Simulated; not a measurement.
Computed with an electronic-structure code on PBE0-D4/def2-TZVP structures; ΔE is electronic, products minus reactants. CCSD(T)/CBS is the MP2 limit (def2-TZVPP, def2-QZVPP) plus CCSD(T) − MP2 in def2-TZVPP, frozen cores. This one scheme is used for every species. Functionals use def2-TZVPP. Elements past krypton have def2 core potentials. For Sn outer-core shells are correlated without core-valence functions, which leaves a few kJ/mol of doubt a bond. One conformer a species, not always the lowest.

Reaction (redistribution): `C=C[O][SnH3]` + `BO` → `[SnH4]` + `C=COBO`

(1) Is it downhill or uphill in electronic energy at CCSD(T)/CBS, and by how much? (An estimate is asked.)

(2) What do these levels give: ωB97X-V, B2PLYP, PBE, MP2/def2-TZVPP, MP2/def2-QZVPP, SCS-MP2/def2-QZVPP? (An estimate is asked.)

Largest T1 diagnostic among the species: 0.015.

Results:

(1) Computed: Downhill: ΔE = -93.4 kJ/mol.

(2) The calculation gave: ωB97X-V -100.1, B2PLYP -100.2, PBE -101.8, MP2/def2-TZVPP -97.4, MP2/def2-QZVPP -91.8, SCS-MP2/def2-QZVPP -91.2 kJ/mol.

From PBE to PBE0 (25 % exact exchange), in def2-TZVPP and without D4, ΔE moves by −5.9 kJ/mol. The D4 term adds +4.2 kJ/mol with B3LYP and +2.2 kJ/mol with PBE0; it sums over pairs of atoms, weighted by their polarisabilities, and B3LYP, whose exchange is more repulsive, gets the larger term. In def2-TZVPP, CCSD(T) changes the Hartree–Fock value by +7.3 kJ/mol (the triples alone add +2.8 kJ/mol) and MP2 changes it by +12.1 kJ/mol.

B3LYP here is the variant with VWN-RPA as its local correlation; programs differ in this.

Wall-clock times of runs on species here (5 to 10 atoms): PBE0-D4/def2-TZVPP single point (4 runs), 0.6 to 3.2 s each on 2 to 4 threads; PBE0-D4/def2-TZVP vibrational analysis (3 runs), 13 s to 2.6 min each on 2 threads. They ran on various AMD EPYC and Arm Neoverse processors (where recorded). Some hosts were shared, so the times are rough. The program was a development build.
